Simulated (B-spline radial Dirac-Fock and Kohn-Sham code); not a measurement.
## Subshell photoionisation cross sections of Th²⁺ against photon energy

System: the Th²⁺ ion, configuration [Rn] 5f1 6d1.

Input file task.json (cfg lists n, l and occupation; rrms is the nuclear radius in fm):

```json
{"items": [{
  "Z": 90,
  "q": 2,
  "cfg": [[1, 0, 2], [2, 0, 2], [2, 1, 6], [3, 0, 2], [3, 1, 6], [3, 2, 10], [4, 0, 2], [4, 1, 6], [4, 2, 10], [4, 3, 14], [5, 0, 2], [5, 1, 6], [5, 2, 10], [5, 3, 1], [6, 0, 2], [6, 1, 6], [6, 2, 1]],
  "A": 232,
  "rrms": 5.7848,
  "do": ["binding", "quiet", "photo"],
  "hv": [29.5, 29.8, 37.5, 42.4, 62.8, 65.3, 84.2, 120.0, 121.0, 227.0, 257.0, 436.0, 665.0, 813.0, 862.0, 869.0, 2170.0, 3960.0, 5680.0, 9270.0, 16000.0, 20800.0, 26400.0, 33300.0]
}]}
```

Launch: `python xray_run.py task.json out`

These are calculated numbers from an atomic code on a B-spline grid; the model is the independent-particle Dirac-Slater model, thresholds from Dirac-Fock. Values are in kb; a dash marks an energy below the computed threshold.

```tsv
hν (eV)	3s	3d5/2	5d3/2	5f7/2	6p1/2
29.5	–	–	–	1680	–
29.8	–	–	–	1690	–
42.4	–	–	–	1690	–
62.8	–	–	–	964	914
65.3	–	–	–	887	820
84.2	–	–	–	448	386
120	–	–	2560	93.7	133
121	–	–	2480	89.3	129
227	–	–	132	5.26	24.5
257	–	–	94.3	8.74	18.6
436	–	–	83.2	13.6	7.38
665	–	–	73.3	8.52	4.39
813	–	–	62.3	6.01	3.50
862	–	–	58.9	5.36	3.27
869	–	–	58.4	5.27	3.24
2170	–	–	15.2	0.528	1.04
3960	–	200	4.34	0.0773	0.425
5680	12.1	71.7	1.80	0.0214	0.232
9270	5.81	15.8	0.477	0.00326	0.0936
16000	2.23	2.54	0.0916	0.000343	0.0302
20800	1.36	1.01	0.0392	0.000110	0.0168
26400	0.844	0.426	0.0176	3.84e-05	0.00962
33300	0.522	0.181	0.00793	1.35e-05	0.00548
```

At 33300 eV the multipoles beyond E1 give 0.3 % of 3s, 22.9 % of 3d5/2, 20.6 % of 5d3/2, 35.5 % of 5f7/2, 6.5 % of 6p1/2.

Run: 9.1 s of CPU time on 1 thread of Neoverse-N1 (shared host), peak memory 0.47 GiB.
